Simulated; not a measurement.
# One elementary step

Start structure (Si$_{3}$H$_{10}$O, singlet), relaxed at PBE0-D4/def2-TZVP:

```xyz
14
angstrom
Si -1.5715 -0.3245 0.9853
Si 0.5519 -0.4537 1.9713
H -1.5939 -1.0155 -0.3325
H -2.5967 -0.9731 1.8505
H -1.9844 1.0908 0.7840
H 0.4178 1.9514 -0.8082
O 0.6296 1.0170 -0.7993
Si 0.7429 0.2302 -2.2500
H 1.0885 0.9039 2.2506
H 0.4674 -1.1849 3.2671
H 1.5019 -1.1869 1.0952
H -0.5344 0.3074 -3.0079
H 1.0575 -1.1764 -1.9166
H 1.8232 0.8144 -3.0896
```

The step: Si₂H₆ ([SiH3][SiH3]) + SiH₄O ([OH][SiH3]) → Si₂H₆O ([SiH3][O][SiH3]) + SiH₄; bonds formed: Si1–O7, Si2–H6; bonds broken: Si1–Si2, H6–O7. Program: an electronic-structure code. Basis: def2-TZVPP and def2-QZVPP. Cores are frozen in the correlated methods. Extrapolation: Hartree–Fock as exp(−7.88 √X), correlation as X^−2.97. Energies below are by CCSD(T) at an estimated basis limit (MP2 extrapolated from triple and quadruple zeta, plus CCSD(T) − MP2 in triple zeta).

(1) What are the electronic barrier and the energy of the step, from the start structure to the end structure? (An estimate is asked for; the value comes from the calculation.)

No T1 diagnostic of these runs exceeds 0.014.

Results:

(1) The calculation gives: Barrier 1.830 eV; step energy -1.032 eV (downhill); reverse barrier, their difference, 2.863 eV. Barrier and step energy count from the start structure, the reverse barrier from the end structure.

The saddle point: One imaginary mode of 515i cm⁻¹.
```
   pair  start (Å)  saddle (Å)  end (Å)
 Si1–O7       3.14        1.82     1.63
 Si2–H6       3.68        2.14     1.49
Si1–Si2       2.34        2.73     3.98
  H6–O7       0.96        1.04     3.12
```

Zero-point energy (harmonic, PBE0-D4): ZPE is 2.411 eV at the start and 2.325 eV at the saddle, so the barrier goes from 1.830 to 1.744 eV.

Labels in which every atom is bracketed show which atoms are joined, not bond orders.

For scale, one of the runs: CCSD(T)/def2-TZVPP, 297 basis functions, launched by `dft run in.yaml --threads 8 --pin off --events-out ev --progress --plain --max-ram 19148MiB`. The run took 2.1 min on 8 CPU threads of an Arm Neoverse V1 (shared host), with 9 GiB of host memory at its peak.
